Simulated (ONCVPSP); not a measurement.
# thorium (Th) ONCV: all-electron and pseudo phase curves

```
Element                 : thorium (Th)
Generator               : ONCVPSP 4.0.1
Type                    : optimised norm-conserving Vanderbilt (ONCV)
Functional              : PBE
Relativity              : scalar-relativistic
Frozen core             : [Xe] 4f14 5d10
Valence charge          : 12
Reference configuration : 6s2 6p6 6d2 7s2
Partial waves           : 6s+7s: rc 2.65 bohr, ncon 4, nbas 8, qcut 4.4 1/bohr, 2 projectors; 6p: rc 2.35 bohr, ncon 5, nbas 8, qcut 5.3 1/bohr, 2 projectors, debl 0.6 Ha; 6d: rc 3.65 bohr, ncon 4, nbas 9, qcut 4.6 1/bohr, 2 projectors, debl 2.9 Ha; f scattering state at 0.21 Ha: rc 3.60 bohr, ncon 4, nbas 8, qcut 3.3 1/bohr, 2 projectors, debl 1.5 Ha
Local potential         : polynomial inside 2.15 bohr (lpopt 5, dvloc0 0 Ha)
Core correction         : Teter function fitted to the true core (icmod 2), fcfact 0.65
```

In the p channel the program set the typed energies aside and used -0.857, 0.250 Ha. In the f channel the program set the typed energies aside and used -0.140, 1.360 Ha.

The phase is arctan(r·R′/R) of the radial function R(r), unwrapped; energies in Ha, scanned from -3 to 5 Ha. A pole is an energy at which the radial function vanishes at the test radius. The pseudo phase is shifted by a multiple of π to meet the all-electron one at the reference energy, and phase errors are pseudo minus all-electron; the curves can meet again beyond the range given. Levels narrower than the energy grid can be missing from the lists of poles.

For each channel, where are the poles, and over which energies does the pseudopotential scatter like the atom?

```json
{"channel": "s", "radius (bohr)": "2.69", "reference energy (Ha)": "-0.16", "poles, all-electron": "-1.58, 2.22", "poles, pseudo": "-1.58, 1.98, 3.01", "unbroken range about the reference energy with phases within 0.05 rad": "below 2.2", "phase error 1 Ha above the reference energy (rad)": "-0.004"}
{"channel": "p", "radius (bohr)": "2.38", "reference energy (Ha)": "-0.86", "poles, all-electron": "-0.24", "poles, pseudo": "-0.24, 4.58", "unbroken range about the reference energy with phases within 0.05 rad": "the whole range", "phase error 1 Ha above the reference energy (rad)": "+0.000"}
{"channel": "d", "radius (bohr)": "3.71", "reference energy (Ha)": "-0.11", "poles, all-electron": "0.10, 1.94, 4.81", "poles, pseudo": "0.10, 1.93, 4.45", "unbroken range about the reference energy with phases within 0.05 rad": "below 0.7", "phase error 1 Ha above the reference energy (rad)": "-0.059"}
{"channel": "f", "radius (bohr)": "3.64", "reference energy (Ha)": "-0.14", "poles, all-electron": "-0.11, 1.26, 3.45", "poles, pseudo": "-0.11, 1.26, 4.17", "unbroken range about the reference energy with phases within 0.05 rad": "below 0.2", "phase error 1 Ha above the reference energy (rad)": "+0.017"}
```

Note: no bound ghost flagged; GHOST(+) flagged for s at 64.1 eV.

Phases in the s channel:

| E (Ha) | all-electron | pseudo |
| --- | --- | --- |
| -2.98 | 1.342 | 1.342 |
| -2.54 | 1.290 | 1.290 |
| -2.10 | 1.127 | 1.127 |
| -1.66 | -1.442 | -1.442 |
| -1.22 | -1.770 | -1.770 |
| -0.78 | -1.921 | -1.921 |
| -0.34 | -2.207 | -2.207 |
| 0.10 | -3.214 | -3.215 |
| 0.54 | -4.216 | -4.219 |
| 0.98 | -4.491 | -4.495 |
| 1.42 | -4.605 | -4.613 |
| 1.86 | -4.671 | -4.691 |
| 2.30 | -4.721 | -4.812 |
| 2.74 | -4.767 | -7.780 |
| 3.18 | -4.820 | -7.881 |
| 3.62 | -4.900 | -7.939 |
| 4.06 | -5.081 | -8.013 |
| 4.50 | -5.952 | -8.166 |
| 4.94 | -7.361 | -8.884 |

Cost: the ONCVPSP run behind this took 9.5 s on one thread (processor not recorded).
